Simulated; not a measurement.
A set of 12 reactions (group exchange), with CCSD(T)/CBS values in kJ/mol:

```tsv
reaction	ΔE
`COC[SeH]` + `[F][GeH2][Br]` → `[CH3][GeH]([F])[Br]` + `OC[SeH]`	-89.1
`CC[SiH](N)[SiH3]` + `C=C` → `C=C[SiH](N)CC` + SiH₄	-10.8
`[OH][SbH][SiH3]` + `CCOC(O)F` → `CC[O][SbH][SiH3]` + `OC(O)F`	4.2
`OC[BH][AlH][SH]` + `CN(C)C` → `CBCO` + `C[N](C)[AlH][SH]`	-181.3
`[NH2][Mo]([NH2])(=[O])=[S]` + `OC=C(F)F` → `[NH2][Mo](=[O])([F])=[S]` + `N/C(F)=C\O`	-107.3
`[CH3][Al]([F])[SH]` + `CCCCl` → `[CH3][Al]([SH])[Cl]` + `CCCF`	43.3
`[CH3][Al]([F])[SH]` + CH₄ → `[CH3][Al]([CH3])[F]` + H₂S	121.1
`C=CO[SiH2]F` + `[AlH2][SiH2]Cl` → `C=[CH][AlH][SiH2]Cl` + `O[SiH2]F`	-84.3
`CCCCCCCCCC#N` + CH₄ → `CCCCCCCC#N` + `CCC`	-9.2
`C=CO[SiH2]F` + CH₄ → `C=CO[SiH2]C` + H–F	147.9
`COC[SeH]` + `[SiH3]CS` → `SC[SiH2][SeH]` + `COC`	-96.9
`C[B]([SiH3])[SnH3]` + `C#CNC` → `CNB(C)[SiH3]` + `C#[C][SnH3]`	-215.6
```

Calculated with an electronic-structure code (gas phase, PBE0-D4/def2-TZVP geometries, no zero-point term in ΔE). CBS: MP2 limit from def2 TZ/QZ plus the TZ coupled-cluster correction, frozen cores. This one scheme is used for every species. Functionals use def2-TZVPP. B3LYP here is the variant with VWN-RPA as its local correlation; programs differ in this. def2 core potentials past Kr. For Br, Ge, Mo, Sb, Se, Sn outer-core shells are correlated without core-valence functions, which leaves a few kJ/mol of doubt a bond. Scalar relativity is left out up to krypton. Each species was taken in one conformer, which may not be the lowest. Close contacts that the SMILES don't draw, and that count in the energies: B···O 1.69 Å in `OC[BH][AlH][SH]`.

(1) Give the mean, mean absolute and largest difference (level minus CCSD(T)/CBS, kJ/mol) for: PBE-D4, PBE0-D4, ωB97X-V, ωB97M-V, B2PLYP, PBE, r2SCAN, PBE0, B3LYP, HF/def2-TZVPP, SCS-MP2/def2-TZVPP, CCSD(T)/def2-TZVPP, MP2/def2-QZVPP, MP2/CBS(def2). (Best estimate.)

The largest T1 diagnostic in the set is 0.025, for `[NH2][Mo]([NH2])(=[O])=[S]` (customary mark 0.02).

CCSD(T)/CBS is a level of theory with its own doubt, and the functionals carry their triple-zeta basis error, so these figures describe this set and don't rank the functionals.

## Answers

(1) The program gave:
```
             level  mean  mean absolute  largest
            PBE-D4   4.8            8.9     24.9
           PBE0-D4   2.7            6.1     20.7
           ωB97X-V   2.1            4.9     11.7
           ωB97M-V   0.4            3.5     -8.0
            B2PLYP   0.2            5.0     11.8
               PBE   4.0            9.9     24.6
            r2SCAN   2.2            5.9     14.7
              PBE0   2.0            7.1     20.4
             B3LYP   1.2            8.9    -20.9
     HF/def2-TZVPP  -2.5           14.1    -39.3
SCS-MP2/def2-TZVPP  -0.5            3.5    -10.6
CCSD(T)/def2-TZVPP   0.7            2.9     -6.5
    MP2/def2-QZVPP  -1.5            3.7     -7.4
     MP2/CBS(def2)  -1.9            4.1     -6.6
```

Wall times of runs on species here (2 to 30 atoms): PBE-D4/def2-TZVPP single point (43 runs), 0.2 to 25 s each on 2 to 5 threads, plus one NVIDIA H100 GPU for 8 of the runs; wB97X-V/def2-TZVPP single point (43 runs), 0.4 to 23 s each on 2 to 5 threads, plus one NVIDIA H100 GPU for 8 of the runs; CCSD(T)/def2-QZVPP single point (6 runs), 0.75 to 14 s each on 2 threads, plus one NVIDIA H100 GPU for 2 of the runs; wB97M-V/def2-TZVPP single point (43 runs), 0.55 to 25 s each on 2 to 5 threads, plus one NVIDIA H100 GPU for 8 of the runs; PBE0-D4/def2-TZVP relaxation (43 runs), 0.6 s to 1.9 min each on 2 to 5 threads, plus one NVIDIA H100 GPU for 8 of the runs; PBE0-D4/def2-TZVP vibrational analysis (32 runs), 1.2 s to 4.3 min each on 2 to 4 threads, plus one NVIDIA H100 GPU for one of the runs. They ran on various AMD EPYC, Arm Neoverse and Intel Xeon processors (where recorded). Some hosts and some GPUs were shared, and the program was a development build.
